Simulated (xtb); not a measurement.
Cl6In2, singlet, geometry from GFN2-xTB (such geometries of metal compounds can be far from the true shape). Base run: GFN0-xTB in xtb 6.7.1.

Geometry (Å):
```xyz
8

In     1.7921    -0.0115    -0.0083
In    -1.7921     0.0115     0.0083
Cl     0.0112     1.7463    -0.0077
Cl     2.7781    -0.0088     2.0450
Cl     2.7589    -0.0268    -2.0706
Cl    -0.0112    -1.7463     0.0077
Cl    -2.7589     0.0268     2.0706
Cl    -2.7781     0.0088    -2.0450
```
All else is at xtb's defaults.
Base energy -28.52383 Eh.

Each row names what was changed in the base input (with any setting that the change needs).

```csv
change,ΔE vs base (kJ/mol),HOMO-LUMO gap (eV)
base,0.00,5.11
etemp = 10,0.00,5.11
etemp = 1000,0.00,5.11
etemp = 10000,___,5.11
etemp = 5000,-1.90,5.11
```

**Question.** What belongs in the gaps?

**Answer.** 
- etemp = 10000, ΔE vs base (kJ/mol): -83.0
